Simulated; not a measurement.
A set of 12 reactions (hydrolysis), with CCSD(T)/CBS values in kJ/mol:

| reaction | ΔE |
| --- | --- |
| `[F][Ti]([F])([F])[SeH]` + H₂O → `[OH][Ti]([F])([F])[SeH]` + H–F | 29.9 |
| `CC[SiH](O)[SiH3]` + H₂O → `O[SiH](O)[SiH3]` + `CC` | -109.8 |
| `NCC1BN1` + H₂O → `OC1BN1` + CH₃NH₂ | 41.7 |
| `C[CH2][Sn]([CH3])([Br])[N](C)C` + H₂O → `C[CH2][Sn]([OH])([Br])[N](C)C` + CH₄ | -44.7 |
| `O=C=[N][SnH]([F])[F]` + H₂O → `[OH][SnH]([F])[F]` + `N=C=O` | 19.0 |
| `C[SiH](Cl)CF` + H₂O → `O[SiH](Cl)CF` + CH₄ | -98.1 |
| `B[SiH](C)Cl` + H₂O → `C[SiH](O)Cl` + BH₃ | -123.6 |
| `C[Si](F)(Cl)[O][AlH2]` + H₂O → `C[Si](O)(F)Cl` + `[OH][AlH2]` | 27.8 |
| `CC[SiH](O)[SiH3]` + H₂O → `CC[SiH](O)O` + SiH₄ | -121.4 |
| `C=[C]1[O][Al]1[CH3]` + H₂O → `C=[C]1[O][Al]1[OH]` + CH₄ | -119.0 |
| `[NH2][Al]([F])[O][SiH3]` + H₂O → `[OH][Al]([F])[O][SiH3]` + NH₃ | -38.7 |
| `[CH3][Ge]([CH3])([F])[F]` + H₂O → `[CH3][Ge]([OH])([F])[F]` + CH₄ | -49.8 |

Gas-phase electronic energies from the program, PBE0-D4/def2-TZVP geometries. CCSD(T)/CBS adds triple-zeta CCSD(T) − MP2 to the extrapolated MP2 energy (def2 sets, frozen cores). This one scheme is used for every species. DFT in def2-TZVPP. B3LYP here is the variant with VWN-RPA as its local correlation; programs differ in this. Elements past krypton have def2 core potentials. For Br, Ge, Se, Sn, Ti outer-core shells are correlated without core-valence functions, which leaves a few kJ/mol of doubt a bond. Scalar relativity is left out up to krypton. Each species was taken in one conformer, which may not be the lowest.

Task: Give the mean, mean absolute and largest difference (level minus CCSD(T)/CBS, kJ/mol) for: r2SCAN-D4, B3LYP-D4, ωB97X-V, ωB97M-V, PBE, r2SCAN, PBE0, MP2/def2-TZVPP, SCS-MP2/def2-TZVPP, CCSD(T)/def2-TZVPP, HF/def2-QZVPP, HF/CBS(def2), MP2/CBS(def2), CCSD/CBS(def2). (Estimate.)

Result: the program gave:
| level | mean | mean absolute | largest |
| --- | --- | --- | --- |
| r2SCAN-D4 | -4.8 | 6.8 | 12.4 |
| B3LYP-D4 | -4.6 | 5.8 | -12.5 |
| ωB97X-V | -3.8 | 5.4 | -11.3 |
| ωB97M-V | -3.8 | 5.1 | -8.7 |
| PBE | -0.4 | 9.2 | 16.8 |
| r2SCAN | -5.6 | 7.8 | -13.7 |
| PBE0 | -0.2 | 5.8 | -12.1 |
| MP2/def2-TZVPP | -3.2 | 4.1 | -9.5 |
| SCS-MP2/def2-TZVPP | -5.8 | 6.3 | -13.2 |
| CCSD(T)/def2-TZVPP | -2.2 | 2.7 | -5.4 |
| HF/def2-QZVPP | -12.7 | 15.8 | -28.0 |
| HF/CBS(def2) | -12.7 | 15.9 | -28.1 |
| MP2/CBS(def2) | -1.0 | 2.7 | -7.2 |
| CCSD/CBS(def2) | -0.9 | 1.3 | -3.0 |

The largest T1 diagnostic in the set is 0.023, for `[F][Ti]([F])([F])[SeH]` (customary mark 0.02).

CCSD(T)/CBS is a level of theory with its own doubt, and the functionals carry their triple-zeta basis error, so these figures describe this set and don't rank the functionals.

Wall-clock times of runs on species here (2 to 22 atoms): PBE0-D4/def2-TZVPP single point (33 runs), 0.15 to 8.5 s each on 2 to 6 threads, plus one NVIDIA H100 GPU for 3 of the runs; B97M-V/def2-TZVPP single point (27 runs), 0.45 to 13 s each on 2 to 6 threads, plus one NVIDIA H100 GPU for 2 of the runs; MP2/def2-QZVPP single point (23 runs), 3.1 to 43 s each on 2 to 6 threads, plus one NVIDIA H100 GPU for 5 of the runs; PBE0-D4/def2-TZVP vibrational analysis (25 runs), 0.8 s to 3.3 min each on 2 to 4 threads, plus one NVIDIA H100 GPU for 2 of the runs. They ran on various AMD EPYC, Arm Neoverse and Intel Xeon processors (where recorded). Some hosts and some GPUs were shared, so the times are rough. The program was a development build.
